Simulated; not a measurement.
Cu(CO)(OMe) (C2H3CuO2). Charge 0, multiplicity 1. Geometry PBE-D4/def2-SVP, basis def2-TZVP.

```tsv
atom	x (Å)	y (Å)	z (Å)
Cu1	-1.148	-0.240	0.522
C2	-2.187	-0.979	1.742
O3	-2.803	-1.492	2.572
O4	-0.108	0.490	-0.688
C5	1.249	0.538	-0.965
H6	1.701	-0.470	-1.151
H7	1.854	1.010	-0.147
H8	1.442	1.142	-1.886
```

```tsv
run	HOMO (eV)	LUMO (eV)
A	-5.66	-3.38
B	-6.73	-2.23
C	-6.07	-2.70
D	-8.79	-0.14
E	-7.91	-1.22
F	-5.46	-3.11
```

**Question.** The runs used CAM-B3LYP, LDA (SPW92), PBE, r2SCAN0, r2SCANh, ωB97M-V. Estimate which is which.

**Answer.** A LDA (SPW92) (0 % exact exchange); B r2SCAN0 (25 % exact exchange); C r2SCANh (10 % exact exchange); D ωB97M-V (range-separated); E CAM-B3LYP (range-separated); F PBE (0 % exact exchange). Exact exchange lowers occupied and raises empty levels; among semilocal functionals meta-GGAs tend to open the gap a little, and such runs are hard to tell apart. The gap grows from 2.28 eV (LDA (SPW92)) to 8.65 eV (ωB97M-V).

Run times: 6 timed runs behind this (inputs of 8 atoms) needed 1 to 7.5 s of wall time each (median 3.3 s), on 4 threads of Arm Neoverse V2. The hosts were shared with other jobs. The program was a development build.
